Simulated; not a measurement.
Values are calculated unless marked as measured or tabulated.
The francium ion Fr4+, 83 electrons, occupied as [Hg] 6p3.

Level of theory: non-relativistic Kohn-Sham, Slater X-alpha with alpha = 0.915, spin-polarised, spherical densities, point nucleus; open shells are filled with parallel spins first (spin-orbit coupling, left out, can overturn this in heavy ions); relativity is left out, which matters for an element this heavy (a radial shooting solver on a logarithmic mesh with Libxc functionals).

Energy parts (hartree):
total: -22599.2680
kinetic: 22599.2680
electron-nucleus: -53461.0764
Hartree: 8785.2662
exchange: -522.7258

Orbitals (lengths in bohr, moments of r in powers of bohr; <r^-3> diverges for s and p1/2):
| orbital | occ. | eigenvalue (hartree) | <r^2> | <r> | <r^-3> |
|---|---|---|---|---|---|
| 1s up | 1 | -3295.462 | 0.0004034 | 0.01738 | - |
| 1s down | 1 | -3295.456 | 0.0004034 | 0.01738 | - |
| 2s up | 1 | -566.8280 | 0.006213 | 0.07283 | - |
| 2s down | 1 | -566.8257 | 0.006213 | 0.07283 | - |
| 2p up | 3 | -547.8388 | 0.004564 | 0.06143 | 23740 |
| 2p down | 3 | -547.8350 | 0.004564 | 0.06143 | 23740 |
| 3s up | 1 | -140.9480 | 0.03774 | 0.1821 | - |
| 3s down | 1 | -140.9449 | 0.03774 | 0.1821 | - |
| 3p up | 3 | -131.6703 | 0.03449 | 0.1728 | 5314 |
| 3p down | 3 | -131.6667 | 0.03449 | 0.1728 | 5314 |
| 3d up | 5 | -114.2254 | 0.02621 | 0.1500 | 962.5 |
| 3d down | 5 | -114.2221 | 0.02621 | 0.1500 | 962.5 |
| 4s up | 1 | -35.06448 | 0.1731 | 0.3923 | - |
| 4s down | 1 | -35.05873 | 0.1731 | 0.3923 | - |
| 4p up | 3 | -30.85172 | 0.1747 | 0.3928 | 1334 |
| 4p down | 3 | -30.84567 | 0.1747 | 0.3927 | 1334 |
| 4d up | 5 | -22.99074 | 0.1762 | 0.3915 | 219.3 |
| 4d down | 5 | -22.98453 | 0.1761 | 0.3915 | 219.3 |
| 4f up | 7 | -12.15768 | 0.1742 | 0.3850 | 54.10 |
| 4f down | 7 | -12.15138 | 0.1741 | 0.3849 | 54.12 |
| 5s up | 1 | -8.26750 | 0.7721 | 0.8315 | - |
| 5s down | 1 | -8.25085 | 0.7698 | 0.8305 | - |
| 5p up | 3 | -6.71512 | 0.8580 | 0.8745 | 292.1 |
| 5p down | 3 | -6.69597 | 0.8532 | 0.8725 | 293.1 |
| 5d up | 5 | -4.05533 | 1.138 | 1.001 | 37.88 |
| 5d down | 5 | -4.02371 | 1.116 | 0.9923 | 38.44 |
| 6s up | 1 | -2.31804 | 3.695 | 1.826 | - |
| 6s down | 1 | -2.16194 | 3.640 | 1.809 | - |
| 6p up | 3 | -1.87583 | 4.467 | 2.006 | 52.57 |
| 6p down | 0 | -1.71138 | 4.481 | 2.004 | 53.99 |

The highest occupied level is 6p up at -51.044 eV. The electron density at the nucleus is 4.749e+05 e/bohr^3. For comparison, the ionisation energy in NIST's Atomic Spectra Database is 50 eV (theoretical). In exact Kohn-Sham theory the highest level is minus the ionisation energy, but local and semilocal functionals leave it too shallow, through self-interaction and a potential that decays too fast; potentials with the right tail come closer. The spin density at the nucleus is -3.981 e/bohr^3 (1s -0.301, 2s 0.042, 3s 0.048, 4s -0.101, 5s -0.465, 6s -3.204). Spin moment in Bohr magnetons: 3. Summed over all electrons, <r^2> = 44.86 bohr^2, which gives a Langevin (diamagnetic) susceptibility term of -35.5 x 10^-6 cm^3/mol. Virial ratio -V/T = 2.00000. The density falls to 0.001 e/bohr^3 at r = 3.57 bohr.

The calculation behind this took 0.29 s of wall time on one thread (processor not recorded).
